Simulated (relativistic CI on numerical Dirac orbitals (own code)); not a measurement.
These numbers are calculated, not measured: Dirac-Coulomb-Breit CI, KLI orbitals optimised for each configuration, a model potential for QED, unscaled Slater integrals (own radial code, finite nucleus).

CI space (outside the closed core [Kr] 4d10): 4f¹⁴5s²5p⁶5d⁸, 4f¹⁴5s²5p⁶5d⁷5f, 4f¹⁴5s²5p⁵5d⁹, 4f¹⁴5s²5p⁶5d⁷6s, 4f¹⁴5s²5p⁶5d⁷5g, 4f¹⁴5s5p⁶5d⁹, 4f¹⁴5s²5p⁵5d⁸5f, 4f¹⁴5s²5p⁶5d⁷6p, 4f¹⁴5s²5p⁶5d⁶5f6s, 4f¹⁴5s²5p⁶5d⁶6s6p, 4f¹⁴5s²5p⁵5d⁸5g, 4f¹⁴5s²5p⁶5d⁷6d, 4f¹⁴5s5p⁶5d⁸5f, 4f¹⁴5s²5p⁵5d⁸6s, 4f¹⁴5s²5p⁶5d⁷6f, 4f¹⁴5s²5p⁶5d⁷7p, 4f¹⁴5s²5p⁵5d⁸6d, 4f¹³5s²5p⁶5d⁹, 4f¹⁴5p⁶5d⁹5f, 4f¹⁴5s²5p⁶5d⁶6s², 4f¹⁴5s²5p⁶5d⁵5f6s², 4f¹⁴5s²5p⁶5d⁵5g6s², 4f¹⁴5s²5p⁵5d⁶5f6s², 4f¹⁴5p⁶5d¹⁰, 4f¹⁴5p⁵5d¹⁰5f, 4f¹⁴5p⁶5d⁹6s, 4f¹⁴5p⁵5d¹⁰6s, 4f¹⁴5p⁵5d⁹5f6s. Double excitations out of closed p, d and f shells are left out; levels of such configurations are missing from the list, as are those of other unlisted configurations, and high levels can miss mixing partners. These lack a partner that the ground configuration has and come out too high: 4f¹⁴5s²5p⁵5d⁸5g, 4f¹⁴5s²5p⁵5d⁸6d.

At this charge energies of transitions that change n are usually good to better than 1 %, and those within a shell (Δn = 0) to a few per cent. Terms inside the open d or f shell come out 10 to 20 % too wide with unscaled integrals.

Outline of the computed level scheme of Es XXIV. Lowest level of each configuration: 4f¹⁴5s²5p⁶5d⁸ ³F4 at 0.000 eV; 4f¹⁴5s²5p⁵5d⁹ ¹D°2 at 137.499 eV; 4f¹⁴5s²5p⁶5d⁷6s ⁵F5 at 140.989 eV; 4f¹⁴5s²5p⁶5d⁷5f ³G°4 at 142.204 eV.

Some strong electric-dipole decays among the lowest 45 levels: 4f¹⁴5s²5p⁶5d⁷5f ³F°4 → 4f¹⁴5s²5p⁶5d⁸ ³F4 (7.1e+10 s⁻¹); 4f¹⁴5s²5p⁶5d⁷5f ³D°3 → 4f¹⁴5s²5p⁶5d⁸ ³F4 (5.9e+10 s⁻¹); 4f¹⁴5s²5p⁶5d⁷5f ³D°2 → 4f¹⁴5s²5p⁶5d⁸ ¹D2 (1.3e+10 s⁻¹); 4f¹⁴5s²5p⁶5d⁷5f ³F°3 → 4f¹⁴5s²5p⁶5d⁸ ³F4 (9.7e+09 s⁻¹); 4f¹⁴5s²5p⁵5d⁹ ³D°3 → 4f¹⁴5s²5p⁶5d⁸ ³F4 (9.0e+09 s⁻¹); 4f¹⁴5s²5p⁵5d⁹ ¹D°2 → 4f¹⁴5s²5p⁶5d⁸ ¹D2 (8.6e+09 s⁻¹); 4f¹⁴5s²5p⁵5d⁹ ³F°4 → 4f¹⁴5s²5p⁶5d⁸ ³F4 (3.9e+09 s⁻¹).

LS names give the leading component of a level, which can be under half, so a name can repeat, a term be missing and a line seem to break the LS rules.

Cost: the run behind this took 14 s on one thread of Intel Xeon Platinum 8259CL (Skylake/Cascade Lake). The host was shared with other jobs.
